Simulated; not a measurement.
One change: `BC(Cl)CC` becomes `BC([SiH3])Cl`.

PBE0-D4/def2-TZVP geometries, multiplicity 1. Each molecule was computed in one conformer, which needn't be the lowest.

| property | `BC(Cl)CC` |
| --- | --- |
| HOMO energy (PBE0/def2-TZVPP) / eV | -8.65 |
| HOMO–LUMO gap (ωB97M-V/def2-TZVPP) / eV | 12.41 |
| HOMO–LUMO gap (B3LYP/def2-TZVPP) / eV | 7.81 |
| HOMO energy (PBE/def2-TZVPP) / eV | -7.32 |
| HOMO–LUMO gap (PBE0/def2-TZVPP) / eV | 8.28 |
| LUMO energy (PBE0/def2-TZVPP) / eV | -0.37 |

**Question.** What does the change do to each property? (Best estimate.)

**Answer.** The program gave:
```json
{"property": "HOMO energy (PBE0/def2-TZVPP) / eV", "`BC([SiH3])Cl`": "-8.04", "shift": "0.61"}
{"property": "HOMO–LUMO gap (ωB97M-V/def2-TZVPP) / eV", "`BC([SiH3])Cl`": "10.39", "shift": "-2.02"}
{"property": "HOMO–LUMO gap (B3LYP/def2-TZVPP) / eV", "`BC([SiH3])Cl`": "5.79", "shift": "-2.02"}
{"property": "HOMO energy (PBE/def2-TZVPP) / eV", "`BC([SiH3])Cl`": "-6.75", "shift": "0.57"}
{"property": "HOMO–LUMO gap (PBE0/def2-TZVPP) / eV", "`BC([SiH3])Cl`": "6.24", "shift": "-2.04"}
{"property": "LUMO energy (PBE0/def2-TZVPP) / eV", "`BC([SiH3])Cl`": "-1.80", "shift": "-1.43"}
```

With PBE0 the HOMO rises by 0.61 eV and the LUMO falls by 1.43 eV, so the gap narrows by about 2.04 eV. PBE moves the HOMO by 0.57 eV and ωB97M-V by 0.64 eV.

B3LYP here is the variant with VWN-RPA as its local correlation; programs differ in this.

Positive LUMOs are unbound, so they and the gaps depend on the basis.

Wall-clock times of runs on species here (10 to 13 atoms): PBE0-D4/def2-TZVPP single point (2 runs), 3.5 to 7.5 s each on 2 to 4 threads; B97M-V/def2-TZVPP single point, 19 s on 2 threads; PBE0-D4/def2-TZVP relaxation (2 runs), 28 to 69 s each on 2 to 4 threads; PBE0-D4/def2-TZVP vibrational analysis, 4.4 min on 2 threads. They ran on Arm Neoverse V1 or Intel Xeon Platinum 8259CL. The hosts were shared, and the program was a development build.
